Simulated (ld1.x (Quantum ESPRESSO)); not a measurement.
Ge (Z = 32): RRKJ pseudisation with revPBE, fully relativistic reference atom.

Ge (Z = 32), norm-conserving RRKJ (Kleinman–Bylander form), made with ld1.x (Quantum ESPRESSO) 7.5 (revPBE, fully relativistic). Core [Ar] 3d10, reference 4s2 4p2. Waves: 4s (bound): rc 1.35 bohr; 4p (bound): rc 1.55 bohr. Local part: all-electron potential smoothed inside 1.40 bohr (lloc = -1). Core correction: none. rho0 = 0.02.

Open shells are filled in proportion to 2j + 1 (rel_dist='average').

All-electron outer shells of the reference configuration (revPBE, scalar-relativistic, ld1.x):

```json
{"shell": "3p", "level (eV)": "-115.62", "outermost node (bohr)": "0.23", "outermost maximum (bohr)": "0.54"}
{"shell": "3d", "level (eV)": "-29.26", "outermost node (bohr)": "–", "outermost maximum (bohr)": "0.50"}
{"shell": "4s", "level (eV)": "-11.67", "outermost node (bohr)": "0.77", "outermost maximum (bohr)": "1.75"}
{"shell": "4p", "level (eV)": "-3.85", "outermost node (bohr)": "0.82", "outermost maximum (bohr)": "2.22"}
```

Does this generation succeed?

No. ld1.x (Quantum ESPRESSO) 7.5 stopped with "compute_chi: n is too large": the Bessel-function wave could not be built (negative determinant in compute_phi), and the routine for χ then failed on it.

The calculation behind this lasted 0.14 s of wall time on one thread (processor not recorded).
